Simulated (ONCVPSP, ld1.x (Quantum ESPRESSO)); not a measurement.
Hardness and transferability of assorted potentials

Generated with ld1.x 7.5 (TM, RRKJ, ultrasoft, PAW), atompaw 4.2 or ONCVPSP 4.0.1. The cutoff is in Ry: for ld1.x and atompaw files where the sum of valence levels is converged to 10 mRy in a Bessel basis, for ONCV files where the hardest occupied wave has 1 mHa per electron of residual kinetic energy. The error is the largest all-electron minus pseudo excitation energy over each file’s own four to seven test configurations (ionisations up to +4, promotions, holes and added fractions of an electron), all of which were solved. The labels leave out finer settings (local radius, basis sizes, second energies), which also bear on the numbers. Spin-polarised tests are not counted. The rows are a selection from randomly drawn settings: files with unsolved tests, undetermined cutoffs or missed reference levels are left out.

A true bound ghost makes a file unfit for plane-wave use even where its test errors are small: the radial tests pick states by their node count and pass the ghost by.

```csv
element,potential,cutoff (Ry),largest error (meV),bound ghosts
Ar,"ONCV, PBE, scalar-relativistic, rc 1.20/1.00/0.90 (spd), local smoothed, core correction yes, reference 3s2 3p4, qcut 5.5/7.1/10, projectors 2/3/2",213,+60,p
Mn,"ONCV, PW91, scalar-relativistic, rc 1.65/1.85/1.55/2.05 (spdf), local smoothed, core correction yes, reference 3s2 3p6 3d5 4s1.5 4p0.5, qcut 7.1/6.3/10.9/5.8, projectors 2/2/2/2",86,+15,none
Ni,"ONCV, PBE, scalar-relativistic, rc 1.15/0.75/1.02 (spd), local smoothed, core correction yes, reference 3s2 3p6 3d8 4s1, qcut 8.4/12.3/10.7, projectors 2/2/2",398,+4.8,none
I,"PAW, PW91, scalar-relativistic, rc 1.85/2.05 (sp), local smoothed, core correction yes, reference 5s2 5p5",10,-270,d
Yb,"ONCV, LDA (Perdew-Wang 92), scalar-relativistic, rc 1.70/2.10/2.00 (spd), local smoothed, core correction no, reference 5s2 5p6 5d1.5 6s1.5, qcut 8.2/5.2/4.6, projectors 2/2/3",43,+4.9,none
```

**Question.** Fill in the row for Ra: ONCV, LDA (Perdew-Wang 92), fully relativistic, rc 3.05/2.20/2.80 (spd), local smoothed, core correction yes, reference 6s2 6p6 7s1.5, qcut 3.7/4.4/3.6, projectors 2/2/1.

**Answer.** cutoff 17 Ry, largest error +6.7 meV, bound ghosts: s.

**Question.** Fill in the row for S: ONCV, revPBE, non-relativistic, rc 0.90/0.75/0.90 (spd), local smoothed, core correction no, reference 2s2 2p6 3s2 3p4, qcut 13.1/14.1/12.6, projectors 3/2/2.

**Answer.** cutoff 457 Ry, largest error +31 meV, bound ghosts: none.

**Question.** Fill in the row for Al: PAW, PBE, scalar-relativistic, rc 0.76/1.20/1.20 (spd), local smoothed, core correction yes, reference 2s2 2p6 3s1.75 3p1.25.

**Answer.** cutoff 90 Ry, largest error -6.7 meV, bound ghosts: none.

Run times: 8 timed runs behind this took 3.2 to 8.4 s of wall time each (median 4.7 s), on one thread (processor not recorded).
